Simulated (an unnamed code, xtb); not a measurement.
One start relaxed at several levels (xtb for GFN2-xTB, else the unnamed code in def2-TZVP; the unnamed code runs restricted): Ge3Se, start arrangement: linear chain, atoms in the order Se-Ge-Ge-Ge.

```xyz
4

Se    -1.1263    -2.3875    -2.5131
Ge    -0.3754    -0.7958    -0.8377
Ge     0.3754     0.7958     0.8377
Ge     1.1263     2.3875     2.5131
```
Charge 0, spin multiplicity 1.

The start has about C∞v symmetry, which a relaxation tends to keep; saddle points are then followed down their imaginary modes, and whether a run stops on one can hang on numerical noise. Bonds are judged by distance (1.2 times the sum of covalent radii, 1.32 for bridging hydrogen, 1.5 where pieces are held stiffly; atoms across a flat four-ring of two O, N, S or halogen bridges, and doubly bridged s-block atoms, are not joined).

| level | first stationary point | lowering from it (kcal/mol) | final structure | point group | Ge–Ge bonds (Å) | Ge–Se bonds (Å) | lowest mode (cm⁻¹) | rough cost (core-s, shared machine) |
|---|---|---|---|---|---|---|---|---|
| GFN2-xTB | saddle of order 2, 64i, 64i cm⁻¹ | 35.9 | planar, 5 bonds (1 Ge with 2 neighbours, 2 Ge with 3 neighbours, 1 Se with 2 neighbours) [Ge]1=[Ge]2[Se][Ge]=12 | C2v | 2.425 to 2.580 | 2.399 to 2.400 | 77 | - |
| PBE0-D3(BJ) | saddle of order 2, 48i, 48i cm⁻¹ | 48.2 | planar, 5 bonds (1 Ge with 2 neighbours, 2 Ge with 3 neighbours, 1 Se with 2 neighbours) [Ge]1=[Ge]2[Se][Ge]=12 | C2v | 2.414 to 2.551 | 2.375 | - | 1000 |

The multiplicity was held at 1; other spin states were not compared, and one may lie lower.
GFN2-xTB: Another start of this set ends 12.6 kcal/mol lower at this level ([Ge]1=[Ge]2[Ge]=[Se@@]12; Cs).
